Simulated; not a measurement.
A set of 12 reactions (atomization), with CCSD(T)/CBS values in kJ/mol:

```json
{"reaction": "`[CH2]1[S][GaH]1` → C• + Ga• + 3 H• + S•", "ΔE": "1819.0"}
{"reaction": "`[GeH3][SiH]1CS1` → C• + Ge• + 6 H• + S• + Si•", "ΔE": "3128.7"}
{"reaction": "`O[SiH]1C=C1[SiH3]` → 2 C• + 6 H• + O• + 2 Si•", "ΔE": "4071.2"}
{"reaction": "`C#CB(C)C` → B• + 4 C• + 7 H•", "ΔE": "5008.5"}
{"reaction": "`N#[C][GeH][F]`• → C• + F• + Ge• + H• + N•", "ΔE": "1867.5"}
{"reaction": "`CB(S)C(N)F` → B• + 2 C• + F• + 7 H• + N• + S•", "ΔE": "4871.8"}
{"reaction": "`N#C[SiH2][GaH2]` → C• + Ga• + 4 H• + N• + Si•", "ΔE": "2602.5"}
{"reaction": "`[OH][Al]([SiH3])[SnH3]` → Al• + 7 H• + O• + Si• + Sn•", "ΔE": "3107.7"}
{"reaction": "`F/C=C(\\[SiH3])S` → 2 C• + F• + 5 H• + S• + Si•", "ΔE": "3517.8"}
{"reaction": "`C#[C][SnH2][C]#C` → 4 C• + 4 H• + Sn•", "ΔE": "3563.8"}
{"reaction": "`O[Si](F)(O[SiH3])O[SiH3]` → F• + 7 H• + 3 O• + 3 Si•", "ΔE": "5419.3"}
{"reaction": "`C[B](N)[GaH2]` → B• + C• + Ga• + 7 H• + N•", "ΔE": "3710.7"}
```

Gas-phase electronic energies from the program, PBE0-D4/def2-TZVP geometries. CCSD(T)/CBS adds triple-zeta CCSD(T) − MP2 to the extrapolated MP2 energy (def2 sets, frozen cores). This one scheme is used for every species, atoms too. DFT in def2-TZVPP. B3LYP here is the variant with VWN-RPA as its local correlation; programs differ in this. Open shells (•) are unrestricted, without spin–orbit coupling. Spin–orbit coupling would lower the free atoms: a little for Al, B, C, F, O, S, Si; clearly for Ga, Ge; strongly for Sn. Elements past krypton have def2 core potentials. For Ga, Ge, Sn outer-core shells are correlated without core-valence functions, so the limit isn't a true one: a few kJ/mol of doubt a bond, and 10 to 20 or more in all where bonds break to atoms. Scalar relativity is left out up to krypton. Each species was taken in one conformer, which may not be the lowest.

(1) Give the mean, mean absolute and largest difference (level minus CCSD(T)/CBS, kJ/mol) for: PBE-D4, r2SCAN-D4, PBE0-D4, B3LYP-D4, ωB97X-V, ωB97M-V, PBE, r2SCAN, PBE0, SCS-MP2/def2-TZVPP, CCSD/def2-TZVPP, MP2/def2-QZVPP, SCS-MP2/def2-QZVPP, MP2/CBS(def2). (Best estimate.)

The largest T1 diagnostic in the set is 0.018, for Al• (customary mark 0.045).

CCSD(T)/CBS is a level of theory with its own doubt, and the functionals carry their triple-zeta basis error, so these figures describe this set and don't rank the functionals.

Results:

(1) Computed: 
```tsv
level	mean	mean absolute	largest
PBE-D4	50.9	71.8	151.4
r2SCAN-D4	5.3	21.6	44.2
PBE0-D4	-11.6	34.6	-142.4
B3LYP-D4	-13.2	25.5	-67.9
ωB97X-V	10.4	16.1	35.4
ωB97M-V	3.5	17.8	45.4
PBE	29.6	61.4	123.8
r2SCAN	0.0	20.3	-51.1
PBE0	-29.8	41.8	-173.5
SCS-MP2/def2-TZVPP	-50.9	51.3	-90.8
CCSD/def2-TZVPP	-149.9	149.9	-228.7
MP2/def2-QZVPP	18.3	34.1	-63.4
SCS-MP2/def2-QZVPP	12.0	20.4	43.8
MP2/CBS(def2)	55.8	60.6	118.7
```

Wall times of runs on species here (5 to 14 atoms): PBE-D4/def2-TZVPP single point (12 runs), 1.9 to 8.5 s each on 2 to 4 threads, plus one NVIDIA H100 GPU for 2 of the runs; r2SCAN-D4/def2-TZVPP single point (12 runs), 3.8 to 8 s each on 2 to 4 threads, plus one NVIDIA H100 GPU for 2 of the runs; MP2/def2-QZVPP single point (12 runs), 9 to 43 s each on 2 to 4 threads, plus one NVIDIA H100 GPU for 2 of the runs; CCSD(T)/def2-TZVPP single point (12 runs), 19 s to 6.2 min each on 2 to 4 threads, plus one NVIDIA H100 GPU for 2 of the runs. They ran on various AMD EPYC, Arm Neoverse and Intel Xeon processors (where recorded). Some hosts and some GPUs were shared, so the times are rough. The program was a development build.
